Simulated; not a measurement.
All-electron atom: neutral thorium in [Rn] 6d2 7s2 (the NIST ground configuration). All-electron calculation, Dirac Kohn-Sham, PBEsol, spin-unpolarised, spherical densities, point nucleus; open shells fill j = l - 1/2 first. Program: a radial shooting solver on a logarithmic mesh with Libxc functionals.

Normalised radial functions P(r) = r R(r) (large component), r in bohr:

r	5d3/2	6s1/2	6d3/2
0.001246	0.0001	0.0707	0.0000
0.001715	0.0002	0.0852	0.0001
0.002362	0.0004	0.1004	0.0001
0.003227	0.0008	0.1141	0.0002
0.004444	0.0017	0.1240	0.0005
0.00612	0.0037	0.1245	0.0010
0.008428	0.0079	0.1086	0.0022
0.01161	0.0169	0.0686	0.0047
0.01598	0.0352	0.0003	0.0098
0.02201	0.0711	-0.0889	0.0198
0.03031	0.1358	-0.1688	0.0379
0.04174	0.2382	-0.1834	0.0664
0.05749	0.3675	-0.0781	0.1022
0.07917	0.4635	0.1270	0.1285
0.1082	0.4076	0.2658	0.1120
0.1489	0.0863	0.1318	0.0212
0.2051	-0.4105	-0.2313	-0.1167
0.2825	-0.6703	-0.3520	-0.1823
0.389	-0.2852	0.0805	-0.0609
0.5357	0.5700	0.5344	0.1796
0.7377	1.1752	0.2427	0.2888
1.016	1.0740	-0.5714	0.0948
1.399	0.5707	-0.9800	-0.2829
1.927	0.1775	-0.7115	-0.5703
2.632	0.0312	-0.2848	-0.6154
3.625	0.0024	-0.0591	-0.4767
4.992	0.0001	-0.0057	-0.2771
6.874	0.0000	-0.0002	-0.1143
9.467	0.0000	0.0000	-0.0317
13.04	0.0000	0.0000	-0.0052

5d3/2: eigenvalue -94.159 eV, 2 radial nodes at r = 0.158, 0.436 bohr, <r> = 0.914 bohr, 90 % of the charge inside 1.33 bohr. 6s1/2: eigenvalue -45.432 eV, 5 radial nodes at r = 0.0160, 0.0656, 0.169, 0.372, 0.816 bohr, <r> = 1.54 bohr, 90 % of the charge inside 2.18 bohr. 6d3/2: eigenvalue -3.278 eV, 3 radial nodes at r = 0.157, 0.424, 1.11 bohr, <r> = 3.08 bohr, 90 % of the charge inside 4.78 bohr.

Cost: the calculation behind this took 0.28 s of wall time on one thread of Arm Neoverse N1. The host was shared with other jobs, which can slow a run.
